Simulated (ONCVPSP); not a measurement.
Pseudopotential generation for chromium (Cr): ONCV, PBE, scalar-relativistic.

ONCVPSP 4.0.1 input, shortened (lines: element, Z, core and valence counts, functional; n l f; lmax; l rc ep ncon nbas qcut; lloc lpopt rc5 dvloc0; l nproj debl; icmod fcfact rcfact), PBE, scalar-relativistic:

```
  Cr 24.00    5    2        4      upf
    1    0    2.00
    2    0    2.00
    2    1    6.00
    3    0    2.00
    3    1    6.00
    3    2    5.00
    4    0    1.00
    2
    0    2.35    0.00    4    7    2.50
    1    2.05    0.12    4    7    3.70
    2    1.05    0.00    4    8   10.10
    2    5    1.05    0.00
    0    2    3.70
    1    3    3.00
    2    0    2.40
    3    2.75    1.55
```

All-electron outer shells of the reference configuration (PBE, scalar-relativistic, ld1.x):

```tsv
shell	level (eV)	outermost node (bohr)	outermost maximum (bohr)
3p	-45.44	0.33	0.80
4s	-4.01	1.12	2.74
3d	-2.91	–	0.84
```

Q: Estimate the cutoffs (Ha) at which the residual kinetic energy of the hardest occupied pseudo-wave falls to 1 and 0.1 mHa per electron.

A: 115 Ha and 210 Ha.

Q: What does a ghost test show?

A: Ghosts flagged at negative energy: s at -90.8 eV, p at -38.9 eV; GHOST(+) flagged for s at 145.6 eV, p at 543.4 eV. A true bound ghost makes a file unfit for plane-wave use.

Q: Which valence shell sets the plane-wave cutoff?

A: 3d: 115 Ha for 1 mHa per electron, against 3 Ha for 4s.

Its largest configuration-test error is -142 meV (3d4 4s0). 1 of 4 tests not solved or not reliable.

Time and hardware: the ONCVPSP run behind this needed 4.2 s of wall time on one thread (processor not recorded).
